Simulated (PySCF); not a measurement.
**A series of derivatives of CCSC1C[SiH2]1**

Parent skeleton `[CH3:1][CH2:2][S:3][CH:4]1[CH2:5][SiH2:6]1`; one hydrogen on atom 6 is replaced by X. Hydrogens on one atom are averaged.

Isolated molecule, relativity neglected, a single conformation, rapidly exchanging positions averaged. Shielding tensors at PBE0/pcSseg-1 (GIAO); GFN2-xTB structure; PySCF 2.14.0 with density-fitted response routines.

Scale: TMS for ¹³C (σref 186.93) and ²⁹Si (σref 349.16) and ¹H (σref 31.72); ³³S (σref 503.73) vs CS2 (reference shieldings calculated alike).

Known members:
```
       X    C1    C2    S3    C4    C5     Si6  H(C1)  H(C2)  H(C4)
    COOH  18.0  42.1  29.4  28.3  14.2  -141.8   1.38   2.36   3.34
   COCH3  16.7  34.1  46.1  20.1  14.1  -138.0   1.43   2.64   2.46
    SCH3  18.5  41.0  38.6  25.3  15.9   -91.5   1.33   2.30   2.67
propynyl  19.9  40.7  55.2  22.2  17.5  -148.3   1.51   2.61   1.89
```

Four more derivatives gave (δ, ppm):
```
compound    C1    C2    S3    C4    C5     Si6  H(C1)  H(C2)  H(C4)
       1  15.5  31.3  53.2  14.2   8.9  -102.7   1.34   2.40   2.35
       2  14.3  42.6  15.0  27.7  12.4  -123.5   1.27   2.62   2.72
       3  15.9  31.9  53.1  17.2  10.5   -95.5   1.36   2.41   2.60
       4  20.4  41.8  59.9  22.7  15.3  -121.2   1.52   2.58   1.71
```

Question: Their substituents are C2H5, CH3, cPr, vinyl. Which is which?

Answer: 1: X = C2H5 (CCS[C@@H]1C[Si@H]1CC); 2: X = vinyl (C=C[Si@@H]1C[C@H]1SCC); 3: X = cPr (CCS[C@@H]1C[Si@H]1C1CC1); 4: X = CH3 (CCS[C@@H]1C[Si@H]1C).

Cost: 8 timed runs behind this (PBE0/pcSseg-1 NMR shielding; inputs of 19 to 23 atoms) took 38 to 58 s of wall time each (median 51 s), on one thread of Arm Neoverse V1. The hosts were shared with other jobs.
